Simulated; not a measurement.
An input meant for Pd4H3 (charge 0, doublet).

```yaml
crystal:
  periodic: [false, false, false]
  atoms:
    - {symbol: Pd, position_ang: [-1.520024, -0.045532, 0.587993]}
    - {symbol: Pd, position_ang: [0.809763, -1.527656, 0.569168]}
    - {symbol: Pd, position_ang: [1.146306, 1.154671, 0.089563]}
    - {symbol: Pd, position_ang: [-0.153971, -0.434689, -1.762058]}
    - {symbol: H, position_ang: [0.680625, 0.973650, -1.569378]}
    - {symbol: H, position_ang: [-0.382821, 1.128764, 0.673449]}
    - {symbol: H, position_ang: [-0.579888, -1.249217, 1.411242]}
basis:
  gaussian: {orbitals: def2-mTZVP, final_grid: {core_spheres: 1, valence_spheres: 1, degree: 1}}
magnetization: {spin_polarized: true, initial_magnetization: 1}
hamiltonian: {xc: {name: PBE}}
scf: {omitted_lower_state_checks: [starts]}
output: {forces: true}
```

```sh
$ dft run in.yaml --threads 4 --pin off --events-out ev --progress --plain --max-ram 8704MiB
```

Shortened log:

```
Functional definition: PBE
1568 factors; their error is unknown
mean field evaluation 1: about -13962.3293 eV, gradient 5.7e1 eV
mean field evaluation 2: about -13235.8446 eV, gradient 3.6e2 eV
mean field evaluation 4: about -13943.6746 eV, gradient 8.7e1 eV
mean field evaluation 8: about -13949.3911 eV, gradient 1.7e2 eV
mean field evaluation 16: about -14279.4027 eV, gradient 4.6e0 eV
mean field evaluation 32: about -14370.2761 eV, gradient 3.2e1 eV
mean field evaluation 64: about -14427.4289 eV, gradient 1.0e1 eV
a density is far from that of the atoms, so the factors are made again for it
1987 factors; integrals over basis functions are off by at most 1.9e-4 eV
mean field evaluation 96: about -13498.0571 eV, gradient 1.2e2 eV
mean field evaluation 128: about -14440.1225 eV, gradient 3.0e0 eV
mean field -14440.33445947 eV, -530.6725033753 hartree, gradient 3.4e-5 eV, S^2 2.046620; 0 other end points of the search recorded, 0 dependent functions left out
reference -14440.33452074 eV, -530.6725056269 hartree; 38, 37 occupied and 103, 104 virtual orbitals, 1987 factors
Total energy: -14440.33452074 eV, -530.6725056269 hartree
Atom 0 at    -1.520024    -0.045532     0.587993 Å, force   -17.657450    -1.289398     2.964429 eV/Å
Atom 1 at     0.809763    -1.527656     0.569168 Å, force     0.263577    -7.754952   -24.647858 eV/Å
Atom 2 at     1.146306     1.154671     0.089563 Å, force    14.194645     8.025529     3.537003 eV/Å
Atom 3 at    -0.153971    -0.434689    -1.762058 Å, force    10.867845   -20.743683     4.753019 eV/Å
Atom 4 at     0.680625     0.973650    -1.569378 Å, force    -5.000039     8.711877     4.633254 eV/Å
Atom 5 at    -0.382821     1.128764     0.673449 Å, force    -1.531568     2.309632     0.855924 eV/Å
Atom 6 at    -0.579888    -1.249217     1.411242 Å, force    -1.137011    10.740995     7.904228 eV/Å
Dipole moment:    -0.114865    -0.233751    -0.182900 e Å
Checks for a lower state left out: starts
```

(1) Something in this input is off. What?

Results:

(1) The integration grid is far too coarse. The calculation finished and met its thresholds. The result belongs to that input, not to the species as meant. The charge 0 doublet is spin-contaminated (final ⟨S²⟩ up to 2.05, 0.75 for a pure state).

The calculation behind this (7 atoms in its input) took 24 s (wall time) on 4 threads of Intel Xeon Platinum 8259CL. The host was shared, and the program was a development build.
